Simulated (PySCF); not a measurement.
pyrazole cation (C3H4N2), SMILES c1cn[nH]c1 (connectivity only; charge and spin as stated), charge +1, multiplicity 2. Atoms are numbered in the order given.

```xyz
9

C      1.0972     0.5079     0.0000
C     -0.1612     1.1814     0.0000
N     -1.1513     0.3249     0.0000
N     -0.5627    -0.9396     0.0000
C      0.7391    -0.9091     0.0000
H      2.1068     0.9255     0.0000
H     -0.3541     2.2559     0.0000
H     -1.1763    -1.7583     0.0000
H      1.3716    -1.8013     0.0000
```
Charge +1, spin multiplicity 2.

Geometry optimised at ωB97X-D3(BJ)/def2-SVP. The multiplicity is an assumed one; other spin states were not compared.

Two levels are set side by side: PBE/pcH-1 (PySCF) and PBE0/pcH-1 (PySCF). Contact hyperfine couplings, same geometry. Differences are taken from unrounded values.

```json
[
 {"quantity": "A(iso) of 13C, atom C1 (MHz)", "PBE": "41.9"},
 {"quantity": "A(iso) of 13C, atom C2 (MHz)", "PBE": "-25.7"},
 {"quantity": "A(iso) of 14N, atom N3 (MHz)", "PBE": "8.2"},
 {"quantity": "A(iso) of 14N, atom N4 (MHz)", "PBE": "-0.6"},
 {"quantity": "A(iso) of 13C, atom C5 (MHz)", "PBE": "-1.1"},
 {"quantity": "A(iso) of 1H, atom H6 (MHz)", "PBE": "-41.7"},
 {"quantity": "A(iso) of 1H, atom H7 (MHz)", "PBE": "2.2"},
 {"quantity": "A(iso) of 1H, atom H8 (MHz)", "PBE": "-7.9"},
 {"quantity": "A(iso) of 1H, atom H9 (MHz)", "PBE": "-18.1"}
]
```

These are the PBE values. What does PBE0 give? (An estimate is asked for; the answer gives what the named calculation found.)


```csv
quantity,PBE0,PBE minus PBE0
"A(iso) of 13C, atom C1 (MHz)",50.9,-9.0
"A(iso) of 13C, atom C2 (MHz)",-37.3,11.7
"A(iso) of 14N, atom N3 (MHz)",12.6,-4.5
"A(iso) of 14N, atom N4 (MHz)",-1.5,0.9
"A(iso) of 13C, atom C5 (MHz)",-0.7,-0.4
"A(iso) of 1H, atom H6 (MHz)",-48.6,6.9
"A(iso) of 1H, atom H7 (MHz)",7.9,-5.7
"A(iso) of 1H, atom H8 (MHz)",-7.2,-0.7
"A(iso) of 1H, atom H9 (MHz)",-20.4,2.3
```

Rough cost on one machine, each run with all the roots and properties that it gave: PBE0 against PBE within a factor of 2.
